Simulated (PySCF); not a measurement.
Computed with PBE-D3(BJ)/def2-TZVP // PBE0-D4/def2-TZVP (PySCF). Gas-phase values, no solvent. One relaxed conformer stands for a flexible species; it need not be the lowest. Excitations are Tamm–Dancoff values on a coarser integration grid. The basis has no diffuse functions, so Rydberg states are missing or too high.

Reference species (SMILES): `N[SiH2]N[SiH3]` (neutral, multiplicity 1).

T1 excitation (TDA): 5.44 eV
HOMO: -5.99 eV
S1 excitation (TDA): 5.70 eV

Changed species: `N[SiH](N)[SiH3]`.

Q: What does the change do to the T1 excitation (TDA), HOMO and S1 excitation (TDA)?

A: the T1 excitation (TDA) decreases by 0.56 eV, to 4.88 eV; the HOMO rises by 0.30 eV, to -5.69 eV; the S1 excitation (TDA) falls by 0.51 eV, to 5.19 eV.
